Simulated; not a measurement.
**Ligand exchange: SbH2Cl + BH(CH3)(SiH3) → SiH3(SbH2) + BH(CH3)Cl**

Species: SbH2Cl `[Cl][SbH2]`, singlet; BH(CH3)(SiH3), singlet; SiH3(SbH2), singlet; BH(CH3)Cl, singlet. The partners trade Cl for SiH3: Sb–Cl and B–SiH3 bonds give way to Sb–SiH3 and B–Cl.

Shapes, held fixed at every level: PBE0-D4/def2-TZVP. Programs: an electronic-structure code. The zero-point and thermal change to 298 K, harmonic and unscaled (PBE0-D4/def2-TZVP), is +2.3 kJ/mol.

| level | kind | ΔH(298 K) (kJ/mol) | less CCSD(T)/def2-TZVPP | core time (sum over the molecules) |
| --- | --- | --- | --- | --- |
| HF/def2-SVP | Hartree–Fock | -103.1 | -0.5 | – |
| PBE-D4/def2-TZVPP | GGA | -95.8 | +6.8 | 16 s |
| r2SCAN-D4/def2-TZVPP | meta-GGA | -97.8 | +4.8 | 28 s |
| BHLYP-D4/def2-TZVPP | global hybrid | -92.9 | +9.7 | 16 s |
| PBE0-D4/def2-TZVPP | global hybrid | -98.6 | +4.0 | 16 s |
| r2SCAN0-D4/def2-TZVPP | global hybrid | -101.4 | +1.2 | 27 s |
| CCSD/def2-SVP | coupled cluster or CI | -117.0 | -14.4 | – |
| CCSD(T)/def2-TZVPP | coupled cluster or CI | -102.6 | 0.0 | 3.3 min |

The highest level, CCSD(T)/def2-TZVPP, gives ΔH(298 K) = -102.6 kJ/mol; the levels span -117.0 to -92.9. The column of differences is taken from that level and isn't an error. No measured value is set beside it here. For atoms past krypton def2 sets carry core potentials with scalar relativity. Outer-core shells of Sb are correlated in most correlated rows, in sets that cover them unevenly. Core time is wall time times threads, on shared x86 and Arm servers, and rough.

Run times: 32 timed runs behind this (inputs of 4 to 10 atoms) took 0.7 s to 1.8 min of wall time each (median 2.7 s), on 2 threads (processor not recorded). Among them: CCSD(T)/def2-SVP single point (4 runs), 0.7 to 2.3 s each; PBE0-D4/def2-TZVP vibrational analysis (4 runs), 16 s to 1.8 min each. The times give a sense of scale, and aren't a controlled comparison. The program was a development build.
